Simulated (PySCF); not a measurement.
# [Gd(mal)]2+ relaxed at several levels

Computed with PySCF 2.14.0, def2-SVP on the ligands, density fitting, scalar-relativistic core potentials, no spin-orbit coupling, vacuum. Each row is relaxed at its own level from the same template. Distances are means of the shortest metal–ligand contacts, charges and spins Mulliken's; removal energies are rigid, with the ligand's formal charge and no counterpoise, so too large; for an anion taken off a cation in vacuum most of it is the attraction of opposite charges, and multiply charged cations can part far more cheaply with an electron moved from ligand to metal. lcecp potentials hold a fixed number of 4f electrons in the core, out of states, spins and gaps. Ligands: mal malondialdehyde enolate.

```tsv
level	basis on the metal	point group	M–mal (Å)	charge on M (e)	removal of one mal (eV)	strongest infrared band, degenerate modes summed (cm⁻¹)	unstable modes (below −25 cm⁻¹)
PBE0	lcecp-1-SVP with ECP53	C2v	2.067	1.85	26.25	1574	0
```

Problem. What does the calculation give for PBE, lcecp-1-SVP with ECP53?

Solution. point group: C2v, M–mal (Å): 2.080, charge on M (e): 1.73, removal of one mal (eV): 26.56, strongest infrared band, degenerate modes summed (cm⁻¹): 1518, unstable modes (below −25 cm⁻¹): 0.
```xyz
9

Gd    0.0000    0.0000   -0.5441
O     1.3167    0.0000    1.0665
O    -1.3167    0.0000    1.0665
C     1.2293    0.0000    2.3805
C    -1.2293    0.0000    2.3805
C     0.0000    0.0000    3.0563
H     2.1959    0.0000    2.9250
H    -2.1959    0.0000    2.9250
H     0.0000    0.0000    4.1577
```

One start shape was tried for each, so a minimum needn't be the lowest isomer.

Time and hardware: 8 timed runs behind this (inputs of 9 atoms) took 0.1 s to 2.2 min of wall time each (median 29 s), on 2 threads of Arm Neoverse V1 or Intel Xeon 6975P-C (Granite Rapids). The hosts were shared with other jobs, which can slow a run.
